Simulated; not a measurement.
Neutral promethium, 61 electrons, occupied as [Xe] 4f5 6s2. Method: Dirac Kohn-Sham, LDA (Slater exchange, Perdew-Wang correlation), spin-unpolarised, spherical densities, finite nucleus; open shells are shared between the two j in proportion to 2j + 1; Fermi nuclear charge, rms radius 4.962 fm; computed with a radial shooting solver on a logarithmic mesh with Libxc functionals.

Radial electron density D(r) = 4 pi r^2 rho(r):

```
   r/bohr * D(r) (the largest magnitude, 106, reaches the edge; | marks zero)
 0.001785 |    *
 0.002078 |     *
 0.002419 |      *
 0.002839 |        *
 0.003305 |          *
 0.003848 |             *
 0.004516 |                *
 0.005257 |                    *
 0.006169 |                        *
 0.007182 |                            *
 0.008361 |                               *
 0.009811 |                                   *
  0.01142 |                                      *
   0.0133 |                                         *
   0.0156 |                                          *
  0.01817 |                                         *
  0.02115 |                                        *
  0.02482 |                                      *
  0.02889 |                                     *
  0.03363 |                                     *
  0.03947 |                                       *
  0.04595 |                                           *
  0.05349 |                                                *
  0.06277 |                                                     *
  0.07308 |                                                      *
  0.08508 |                                                    *
  0.09984 |                                              *
   0.1162 |                                         *
   0.1364 |                                        *
   0.1588 |                                           *
   0.1848 |                                              *
   0.2169 |                                              *
   0.2525 |                                        *
    0.294 |                              *
    0.345 |                     *
   0.4016 |                  *
   0.4676 |                   *
   0.5487 |                     *
   0.6388 |                    *
   0.7436 |               *
   0.8727 |          *
    1.016 |       *
    1.183 |     *
    1.388 |    *
    1.616 |   *
    1.881 |  *
    2.207 | *
     2.57 |*
    3.016 |*
    3.511 *
    4.087 *
    4.796 *
    5.583 *
      6.5 *
    7.628 *
     8.88 *
    10.34 *
    12.13 *
    14.12 *
```

D(r) has 4 maxima, at r = 0.0162, 0.0713, 0.200, 0.553 bohr, and minima at 0.0313, 0.132, 0.402 bohr, inside which lie 2.02, 11.21, 29.21 electrons.

Cost: the calculation behind this took 0.2 s of wall time on one thread of Arm Neoverse N1. The host was shared, so the time is rough.
